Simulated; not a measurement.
`C=C1CC(C#N)C1` + `[SiH3]Cl` → `N#C[SiH2]Cl` + `C=C1CCC1` at 700 K and 1 bar (formal exchange of groups at a C–C bond).

Calculated with an electronic-structure code (gas phase, PBE0-D4/def2-TZVP geometries, no zero-point term in ΔE). CCSD(T)/CBS adds triple-zeta CCSD(T) − MP2 to the extrapolated MP2 energy (def2 sets, frozen cores). This one scheme is used for every species.

```json
{"species": "`C=C1CC(C#N)C1`", "CCSD(T)/CBS energy (Eh)": "-287.16522", "H − E (kJ/mol)": "385.9", "S (J/(mol·K))": "472.6"}
{"species": "`[SiH3]Cl`", "CCSD(T)/CBS energy (Eh)": "-750.69636", "H − E (kJ/mol)": "107.0", "S (J/(mol·K))": "306.3"}
{"species": "`N#C[SiH2]Cl`", "CCSD(T)/CBS energy (Eh)": "-842.84721", "H − E (kJ/mol)": "124.5", "S (J/(mol·K))": "384.7"}
{"species": "`C=C1CCC1`", "CCSD(T)/CBS energy (Eh)": "-195.02695", "H − E (kJ/mol)": "373.7", "S (J/(mol·K))": "410.9"}
```

H − E and S are ideal-gas, rigid-rotor, harmonic terms from PBE0-D4/def2-TZVP. 1 Eh = 2625.50 kJ/mol, R = 8.31446 J/(mol·K).

Task: By hand: ΔE, ΔH, ΔS and ΔG.

Result: ΔE = (-842.84721) + (-195.02695) − (-287.16522) − (-750.69636) = -0.01258 Eh = -33.0 kJ/mol. Δ(H − E) = 124.5 + 373.7 − 385.9 − 107.0 = 5.3, so ΔH = -27.7 kJ/mol. ΔS = 384.7 + 410.9 − 472.6 − 306.3 = 16.7 J/(mol·K). ΔG = -27.7 − 700 × (16.7)/1000 = -39.4 kJ/mol.

Task: By hand: the equilibrium constant, and the temperature at which ΔG would vanish if ΔH and ΔS stayed fixed.

Result: log₁₀ K = −ΔG/(RT ln 10) = 2.9. ΔH and −TΔS have one sign here, so there is no such temperature.

TΔS isn't small against ΔH here. A doubt of 5 kJ/mol in ΔE shifts log₁₀ K by 0.4 here. These are equilibria of isolated gas molecules and say nothing of rates. Largest T1 diagnostic: 0.012 (customary marks: 0.02 for closed shells, 0.045 for open ones).

Wall-clock times of runs on species here (5 to 14 atoms): PBE0-D4/def2-TZVP relaxation (4 runs), 5.5 to 50 s each on 2 to 4 threads, plus one NVIDIA H100 GPU for one of the runs; PBE0-D4/def2-TZVP vibrational analysis (4 runs), 13 s to 2.5 min each on 2 to 4 threads, plus one NVIDIA H100 GPU for one of the runs. They ran on AMD EPYC 7R13 or Intel Xeon Platinum 8375C (where recorded). Some hosts and some GPUs were shared with other jobs. The program was a development build.
